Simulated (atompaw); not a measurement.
## Ag: PAW (atompaw) pseudisation with PBE, scalar-relativistic reference atom.

Input for atompaw 4.2.0.5:

```
Ag 47
GGA-PBE scalarrelativistic loggrid 1500 logderivrange -9 5 351
5 5 4 0 0 0
5 0 0.75
5 1 0.25
0 0 0
c
c
c
v
v
c
c
v
v
c
v
2
1.85 1.85 1.50 1.20
n
n
y
1.35
n
modrrkj vanderbiltortho besselshape
3 0 vpsmatchnc
1.10
1.85
1.30
1.85
1.85
1.85
PWSCFOUT
UPFDX 0.0125d0 UPFXMIN -7.d0 UPFZMESH 47.d0
END
```

Command:

```bash
atompaw < Ag.input > Ag.log
```

The program printed (summary file):

```
Completed calculations for Ag (AE)

 Exchange-correlation type: GGA, Perdew-Burke-Ernzerhof

 Radial integration grid is logarithmic
 r0 =   1.8425370E-04 h =   8.6599239E-03   n =      1500 rmax =   8.0000000E+01

 Scalar relativistic calculation

 AEatom converged in  33 iterations
   nz     =  47.00
   delta  =       4.858662486983E-16

 All Electron Orbital energies:
  n  l      occupancy      energy
  1  0      2.0000000E+00 -1.8617947E+03
  2  0      2.0000000E+00 -2.7415518E+02
  3  0      2.0000000E+00 -5.0292675E+01
  4  0      2.0000000E+00 -7.0277968E+00
  5  0      7.5000000E-01 -3.5261995E-01
  2  1      6.0000000E+00 -2.4590864E+02
  3  1      6.0000000E+00 -4.1015356E+01
  4  1      6.0000000E+00 -4.3465833E+00
  5  1      2.5000000E-01 -7.6372669E-02
  3  2      1.0000000E+01 -2.6387859E+01
  4  2      1.0000000E+01 -5.8828754E-01

 Total energy
   Total                    :   -10632.00171632450474

 ---
 Completed calculations for Ag (SC)

 Exchange-correlation type: GGA, Perdew-Burke-Ernzerhof

 Radial integration grid is logarithmic
 r0 =   1.8425370E-04 h =   8.6599239E-03   n =      1500 rmax =   8.0000000E+01

 Scalar relativistic calculation

 SCatom converged in   4 iterations
   nz     =  47.00
   delta  =       3.565759146465E-17

 Valence Electron Orbital energies:
  n  l      occupancy      energy
   4  0      2.0000000E+00 -7.0277968E+00
   5  0      7.5000000E-01 -3.5261995E-01
   4  1      6.0000000E+00 -4.3465833E+00
   5  1      2.5000000E-01 -7.6372669E-02
   4  2      1.0000000E+01 -5.8828754E-01

 Total energy
   Total                    :   -10632.00171632676211
   Valence                  :     -557.12763824399258

 PAW parameters:
       lmax =            2
         rc =    1.8654889902850436
        irc =         1066
   rc_shape =    1.8654889902850436
    rc_vloc =    1.5023059686913971
    rc_core =    1.2098223086280639
   Vloc: VPS match (norm-conservation) with l= 3;e=   0.0000E+00
   Projector type: modified RKKJ projectors + Vanderbilt ortho.
   Bessel compensation charge shape zeroed at rc

 Number of basis functions     6
 No.   n  nodes  l      Energy         Cp coeff         Occ
  1    4    3    0   -0.7027797E+01 -0.3218829E+00  0.2000000E+01
  2    5    4    0   -0.3526199E+00 -0.8434579E+01  0.7500000E+00
  3    4    2    1   -0.4346583E+01 -0.4272333E+00  0.6000000E+01
  4    5    3    1   -0.7637267E-01 -0.5963379E+02  0.2500000E+00
  5    4    1    2   -0.5882875E+00 -0.1109807E+01  0.1000000E+02
  6  999    2    2    0.1350000E+01  0.8370461E-01  0.0000000E+00

 Eigenvalues of overlap operator (in the basis of projectors):
    1        5.12764618E-01
    2        7.90955838E-01
    3        3.13850488E+00
    4        7.88405411E+01
    5        9.75123625E+01
    6        4.08009100E+03

 Orbital leakage outside PAW augmentation regions
   orb  is_core?  %out_of_sphere
   1 0    T          -0.00
   2 0    T           0.00
   3 0    T           0.00
   4 0    F           0.83
   5 0    F          88.02
   2 1    T          -0.00
   3 1    T           0.00
   4 1    F           2.44
   5 1    F          97.76
   3 2    T           0.00
   4 2    F          20.21

 Summary of PAW energies
   Total valence energy     :   -557.12791450908503
   Smooth energy            :    -24.32203972216968
   One center               :   -532.80587478691530
   Smooth kinetic           :     74.18936826062176
   Vloc energy              :    -97.62236303660286
   Smooth exch-corr         :    -22.85722621499521
   One-center xc            :   -275.27306576967447
```

Note: ghost state, extra bound levels that the all-electron valence spectrum of the same l lacks: s at -45.0 eV. A true bound ghost makes a file unfit for plane-wave use.

The run took about 3.2 s on one core of a shared server CPU.
